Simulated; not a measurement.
Reactions of `[F][In]([F])[I]`.

Calculated with an electronic-structure code (gas phase, PBE0-D4/def2-TZVP geometries, no zero-point term in ΔE). CCSD(T)/CBS is the MP2 limit (def2-TZVPP, def2-QZVPP) plus CCSD(T) − MP2 in def2-TZVPP, frozen cores. This one scheme is used for every species. def2 core potentials past Kr. For Br, Ga, I, In outer-core shells are correlated without core-valence functions, which leaves a few kJ/mol of doubt a bond. Scalar relativity is left out up to krypton. Each species was taken in one conformer, which may not be the lowest.

(1) Order these by ΔE at CCSD(T)/CBS, lowest first. (Estimate.)
A. `[F][In]([F])[I]` + `[F][GaH][F]` → `[F][InH][I]` + `[F][Ga]([F])[F]`
B. `[F][In]([F])[I]` + HBr → `[F][In]([F])[Br]` + HI
C. `[F][In]([F])[I]` + `C#[C][AlH2]` → `[F][InH][I]` + `FC#[C][AlH2]`
D. `[F][In]([F])[I]` + HCl → `[F][In]([F])[Cl]` + HI
E. `[F][In]([F])[I]` + `N=C=O` → `O=C=[N][In]([F])[F]` + HI

Largest T1 diagnostic: 0.018, for `N=C=O`.

Results:

(1) A (-2.7 kcal/mol), B (+4.6 kcal/mol), D (+10.2 kcal/mol), E (+22.5 kcal/mol), C (+41.9 kcal/mol).

Wall times of runs on species here: PBE0-D4/def2-TZVP vibrational analysis (13 runs), 1.5 s to 2 min each. They ran on 2 to 4 threads of various AMD EPYC, Arm Neoverse and Intel Xeon processors (where recorded). Some shared hosts; development build.
